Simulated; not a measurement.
Species: Bk+. Configuration: [Rn] 5f9 7s1 (the NIST ground configuration).

All-electron calculation, scalar-relativistic Kohn-Sham, PBEsol, spin-polarised, spherical densities, point nucleus; open shells are filled with parallel spins first (spin-orbit coupling, left out, can overturn this in heavy ions). Program: a radial shooting solver on a logarithmic mesh with Libxc functionals.

Energy parts (eV):
part                       energy
total                  -872662.97
kinetic                1053989.81
electron-nucleus      -2234385.44
Hartree                 321684.40
exchange-correlation    -13951.75

Orbitals (lengths in bohr, moments of r in powers of bohr; <r^-3> diverges for s and p1/2):
[
 {"orbital": "1s up", "occ.": "1", "eigenvalue (eV)": "-132336.4", "<1/r>": "136.1", "<r^-3>": "-"},
 {"orbital": "1s down", "occ.": "1", "eigenvalue (eV)": "-132336.4", "<1/r>": "136.1", "<r^-3>": "-"},
 {"orbital": "2s up", "occ.": "1", "eigenvalue (eV)": "-25261.88", "<1/r>": "32.07", "<r^-3>": "-"},
 {"orbital": "2s down", "occ.": "1", "eigenvalue (eV)": "-25261.85", "<1/r>": "32.07", "<r^-3>": "-"},
 {"orbital": "2p up", "occ.": "3", "eigenvalue (eV)": "-20542.23", "<1/r>": "25.85", "<r^-3>": "59750"},
 {"orbital": "2p down", "occ.": "3", "eigenvalue (eV)": "-20542.20", "<1/r>": "25.85", "<r^-3>": "59750"},
 {"orbital": "3s up", "occ.": "1", "eigenvalue (eV)": "-6489.176", "<1/r>": "11.75", "<r^-3>": "-"},
 {"orbital": "3s down", "occ.": "1", "eigenvalue (eV)": "-6488.586", "<1/r>": "11.75", "<r^-3>": "-"},
 {"orbital": "3p up", "occ.": "3", "eigenvalue (eV)": "-5196.832", "<1/r>": "10.02", "<r^-3>": "14800"},
 {"orbital": "3p down", "occ.": "3", "eigenvalue (eV)": "-5196.210", "<1/r>": "10.02", "<r^-3>": "14800"},
 {"orbital": "3d up", "occ.": "5", "eigenvalue (eV)": "-4173.710", "<1/r>": "9.235", "<r^-3>": "1561"},
 {"orbital": "3d down", "occ.": "5", "eigenvalue (eV)": "-4173.215", "<1/r>": "9.236", "<r^-3>": "1561"},
 {"orbital": "4s up", "occ.": "1", "eigenvalue (eV)": "-1707.461", "<1/r>": "5.141", "<r^-3>": "-"},
 {"orbital": "4s down", "occ.": "1", "eigenvalue (eV)": "-1707.057", "<1/r>": "5.140", "<r^-3>": "-"},
 {"orbital": "4p up", "occ.": "3", "eigenvalue (eV)": "-1286.691", "<1/r>": "4.447", "<r^-3>": "4004"},
 {"orbital": "4p down", "occ.": "3", "eigenvalue (eV)": "-1286.340", "<1/r>": "4.447", "<r^-3>": "4003"},
 {"orbital": "4d up", "occ.": "5", "eigenvalue (eV)": "-897.5223", "<1/r>": "4.015", "<r^-3>": "388.9"},
 {"orbital": "4d down", "occ.": "5", "eigenvalue (eV)": "-897.1330", "<1/r>": "4.015", "<r^-3>": "388.8"},
 {"orbital": "4f up", "occ.": "7", "eigenvalue (eV)": "-496.4654", "<1/r>": "3.677", "<r^-3>": "88.87"},
 {"orbital": "4f down", "occ.": "7", "eigenvalue (eV)": "-495.8770", "<1/r>": "3.677", "<r^-3>": "88.86"},
 {"orbital": "5s up", "occ.": "1", "eigenvalue (eV)": "-392.7633", "<1/r>": "2.358", "<r^-3>": "-"},
 {"orbital": "5s down", "occ.": "1", "eigenvalue (eV)": "-390.9133", "<1/r>": "2.363", "<r^-3>": "-"},
 {"orbital": "5p up", "occ.": "3", "eigenvalue (eV)": "-259.5722", "<1/r>": "2.012", "<r^-3>": "1004"},
 {"orbital": "5p down", "occ.": "3", "eigenvalue (eV)": "-257.2045", "<1/r>": "2.017", "<r^-3>": "1010"},
 {"orbital": "5d up", "occ.": "5", "eigenvalue (eV)": "-128.8683", "<1/r>": "1.682", "<r^-3>": "80.95"},
 {"orbital": "5d down", "occ.": "5", "eigenvalue (eV)": "-126.0631", "<1/r>": "1.687", "<r^-3>": "81.59"},
 {"orbital": "6s up", "occ.": "1", "eigenvalue (eV)": "-62.1342", "<1/r>": "1.001", "<r^-3>": "-"},
 {"orbital": "6s down", "occ.": "1", "eigenvalue (eV)": "-59.4801", "<1/r>": "0.9927", "<r^-3>": "-"},
 {"orbital": "6p up", "occ.": "3", "eigenvalue (eV)": "-31.1321", "<1/r>": "0.7719", "<r^-3>": "152.0"},
 {"orbital": "6p down", "occ.": "3", "eigenvalue (eV)": "-29.0976", "<1/r>": "0.7618", "<r^-3>": "146.5"},
 {"orbital": "5f up", "occ.": "7", "eigenvalue (eV)": "-11.1901", "<1/r>": "1.102", "<r^-3>": "8.870"},
 {"orbital": "7s up", "occ.": "1", "eigenvalue (eV)": "-9.7122", "<1/r>": "0.3503", "<r^-3>": "-"},
 {"orbital": "7s down", "occ.": "0", "eigenvalue (eV)": "-8.4501", "<1/r>": "0.3448", "<r^-3>": "-"},
 {"orbital": "5f down", "occ.": "2", "eigenvalue (eV)": "-8.4280", "<1/r>": "1.085", "<r^-3>": "8.648"}
]

The highest occupied level is 5f down at -8.428 eV. The configuration is held as typed, so some empty levels lie below it. The density falls to 0.001 e/bohr^3 at r = 4.42 bohr. For comparison, the ionisation energy in NIST's Atomic Spectra Database is 11.9 eV (semi-empirical). In exact Kohn-Sham theory the highest level is minus the ionisation energy, but local and semilocal functionals leave it too shallow, through self-interaction and a potential that decays too fast; potentials with the right tail come closer.

Cost: the calculation behind this took 0.54 s on one thread (processor not recorded).
